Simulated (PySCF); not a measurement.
Species: Mo(AsH3)(CO)5, C₅H₃AsMoO₅ (singlet state).
Geometry (PBE0-D3(BJ)/def2-SVP, Å), atoms numbered from 1 in this order:
```xyz
15
C5H3AsMoO5 angstrom
Mo     0.004   -0.006   -0.490
As    -0.014   -0.011    2.103
H      1.252    0.277    2.881
H     -0.412   -1.258    2.862
H     -0.909    0.950    2.855
C      0.012   -0.001   -2.484
O      0.016    0.001   -3.632
C      2.048   -0.010   -0.491
O      3.192   -0.011   -0.504
C     -2.039    0.005   -0.505
O     -3.183    0.013   -0.530
C      0.012    2.037   -0.489
O      0.016    3.182   -0.504
C     -0.009   -2.049   -0.505
O     -0.019   -3.193   -0.525
```

The closed-shell ground state was solved at several levels (PySCF, density fitting, gas phase). Atoms past krypton carry effective core potentials; spin–orbit coupling is left out.

```
                             level  basis functions  total energy (Eh)  HOMO (eV)  LUMO (eV)  gap (eV)  dipole (D)
wB97X-D/pcSseg-1 (def2-TZVP on Mo)              266         -2872.2762      -8.35      -0.18      8.17        4.28
               CAM-B3LYP/def2-SVPD              311         -2871.8171      -7.82      -0.92      6.90        4.16
```

Estimate the row for PBE0/pcSseg-1 (def2-TZVP on Mo), a basis of 266 functions; the other rows only guide the guess.

Total energy -2871.5010 Eh, HOMO -6.81 eV, LUMO -1.83 eV, gap 4.98 eV, dipole 4.22 D.

Over all these levels, which gives the widest orbital gap and which the narrowest?

wB97X-D/pcSseg-1 (def2-TZVP on Mo) (range-separated hybrid) has the widest, 8.17 eV, and PBE0/pcSseg-1 (def2-TZVP on Mo) (global hybrid, 25 % exact exchange) the narrowest, 4.98 eV. The two share the basis. From the narrowest to the widest the HOMO moves by -1.54 eV and the LUMO by +1.65 eV.

How far do the dipole and the HOMO energy spread over the levels?

The dipole runs from 4.16 to 4.28 D (mean 4.22 D) and the HOMO from -8.35 to -6.81 eV.

wB97X-D is run here without its empirical dispersion term; that term would change no orbital, density or response property at a fixed geometry.

Wall-clock times with 15 atoms in the input: wB97X-D/pcSseg-1 Mo:def2-TZVP NMR shielding, 4.5 min; PBE0/pcSseg-1 Mo:def2-TZVP NMR shielding, 4.8 min; TDDFT CAM-B3LYP/def2-SVPD, 34 min. They ran on one thread of Intel Xeon at 2.5 GHz. Each time covers all that its run computed. The hosts were shared with other jobs.
